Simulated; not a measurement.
All-electron calculation, scalar-relativistic Kohn-Sham, PBE, spin-polarised, spherical densities, finite nucleus; open shells are filled with parallel spins first (spin-orbit coupling, left out, can overturn this in heavy ions); Fermi nuclear charge, rms radius of each element as measured or else 0.836 A^(1/3) + 0.57 fm. Program: a radial shooting solver on a logarithmic mesh with Libxc functionals. Response by self-consistent Sternheimer equations with the Hartree and adiabatic LDA kernel, the relativistic mass of each level held fixed and spin-orbit coupling left out. For heavy and open-shell atoms this level of theory can miss by tens of per cent. Rank Dy+, Md, Bi+, Sr2+, Sb, W+ (NIST ground configurations) by static dipole polarisability, largest first.

Answer. Md 113.3, Dy+ 67.21, Sb 47.91, W+ 33.88, Bi+ 27.86, Sr2+ 5.934 bohr^3.

Timing: 6 timed runs behind this needed 0.91 to 2.7 s of wall time each (median 1.9 s), on one thread (processor not recorded).
